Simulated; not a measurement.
System: iodo(trimethyl)germane, C$_{3}$H$_{9}$GeI, net charge 0, singlet state. 
Coordinates optimised at B3LYP-D3(BJ)/def2-TZVP:
```
Ge
C 1 1.9603
H 2 1.0889 1 110.13
H 2 1.0889 3 108.91 1 -120.87
H 2 1.0917 3 109.05 4 -118.90
C 1 1.9603 2 112.10 3 56.38
H 6 1.0889 1 110.13 2 -176.52
H 6 1.0889 7 108.91 1 -120.87
H 6 1.0917 7 109.05 8 -118.90
C 1 1.9603 2 112.10 3 -176.52
H 10 1.0889 1 110.13 2 176.52
H 10 1.0889 11 108.91 1 120.87
H 10 1.0917 11 109.05 12 118.90
I 1 2.5704 2 106.69 3 -60.07
```
Charge 0, spin multiplicity 1.

Quantity: vertical ionisation energy (to the doublet state of charge +1; each state is the SCF solution reached for its spin; the molecule has degenerate orbitals, so one determinant may break the symmetry), in eV. Valence correlation only, unless marked. Open shells are spin-unrestricted. Spin-orbit coupling is left out. Frozen are the shells of the preceding noble gas and the d and f shells that filled before the atom's block. Past Kr the def2 sets carry scalar-relativistic core potentials. Basis-set limits of correlation are two-point, X^-3; Hartree-Fock from the larger set. [CCSD(T)-MP2]/basis is that difference in the basis named.

```
level                                                          program  vertical ionisation energy (eV)  minus last row
-------------------------------------------------------------  -------  -------------------------------  --------------
SVWN5/def2-TZVPD                                               unnamed                             9.08           -0.30
PBE0/def2-TZVPD                                                unnamed                             9.12           -0.26
MP2/def2-TZVPPD                                                unnamed                             9.28           -0.10
RI-MP2/def2-QZVPPD                                             unnamed                             9.38            0.00
SCS-MP2/def2-SVPD                                              unnamed                             9.13           -0.25
RI-MP2/CBS(def2-TZVPPD,def2-QZVPPD)+[CCSD(T)-MP2]/def2-SVPD    unnamed                             9.37           -0.01
RI-MP2/CBS(def2-TZVPPD,def2-QZVPPD)+[CCSD(T)-MP2]/def2-TZVPPD  unnamed                             9.38            0.00
```
